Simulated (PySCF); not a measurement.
Structure problem from calculated spectra and properties.

Formula: CH10F2N2Si3.

| Item | Value |
| --- | --- |
| Rotational structure | rotational constants A, B, C: 2.471, 0.499, 0.482 GHz [GFN2-xTB] |
| Dipole | 1.73 D [PBE0/pcSseg-1] |
| 1H NMR | chemical shifts (computed TMS as zero) by class: 5.14 (1 H), 5.02 (1 H), 4.96 (1 H), 4.95 (1 H), 4.84 (1 H), 4.78 (3 H), 0.63 (1 H), 0.00 (1 H) ppm [GIAO PBE0/pcSseg-1] |
| NMR, other nuclei | isotropic shieldings of nuclei other than C and H, by class: 233 (1 N), 252 (1 N), 317 (1 F), 474 (1 F), 380 (1 Si), 387 (1 Si), 407 (1 Si) ppm [GIAO PBE0/pcSseg-1] |
| 13C NMR | chemical shifts (computed TMS as zero) by class: 76.8 (1 C) ppm [GIAO PBE0/pcSseg-1] |

Electronic properties: PySCF, gas phase, density fitting. Levels stand in brackets. Geometry: GFN2-xTB, one conformer, isolated molecule. NMR values are class means; diastereotopic atoms form classes of their own.

Question: Propose a structure and show how it fits.

Answer: Numbering: `[F:1][CH2:2][SiH2:3][NH:4][Si@H:5]([F:6])[NH:7][SiH3:8]`. Its formula, CH10F2N2Si3, gives 0 degrees of unsaturation, so no ring and no π bond. The one carbon: sp3 C–F carbon [C2] (76.8 ppm). Hydrogen classes from least to most shielded: 1 H on an sp3 C–F carbon, C2 (5.14 ppm), 1 H on a fluorine-bound silicon, Si5 (5.02 ppm), 1 H on an SiH2 silicon, Si3 (4.96 ppm), 1 H on an sp3 C–F carbon, C2 (4.95 ppm), 1 H on an SiH2 silicon, Si3 (4.84 ppm), 3 H on an SiH3 silicon, Si8 (4.78 ppm), 1 H on a nitrogen bridging silicon atoms, N4 (0.63 ppm), 1 H on a nitrogen bridging silicon atoms, N7 (0.00 ppm). The other shieldings belong to: 233 ppm, nitrogen bridging silicon atoms [N4]; 252 ppm, nitrogen bridging silicon atoms [N7]; 317 ppm, silicon-bound fluorine [F6]; 474 ppm, alkyl fluorine [F1]; 380 ppm, fluorine-bound silicon [Si5]; 387 ppm, SiH2 silicon [Si3]; 407 ppm, SiH3 silicon [Si8]. The optimised geometry has point group C1 and is an asymmetric top. Structure: `FC[SiH2]N[Si@H](F)N[SiH3]`. The assignments are read from this structure; whether some other isomer fits the data as well wasn't checked. The mirror image fits equally.

Shape of the structure used: `[F:1][CH2:2][SiH2:3][NH:4][Si@H:5]([F:6])[NH:7][SiH3:8]`: F1–C2–Si3–N4 -54°, C2–Si3–N4–Si5 -29°, Si3–N4–Si5–F6 -71°, N4–Si5–N7–Si8 157°.

Cost: the PBE0/pcSseg-1 NMR shielding run behind this (18 atoms in its input) took 67 s of wall time on one thread of Arm Neoverse N1, with a peak memory of 0.86 GiB. The host was shared with other jobs, which can slow a run.
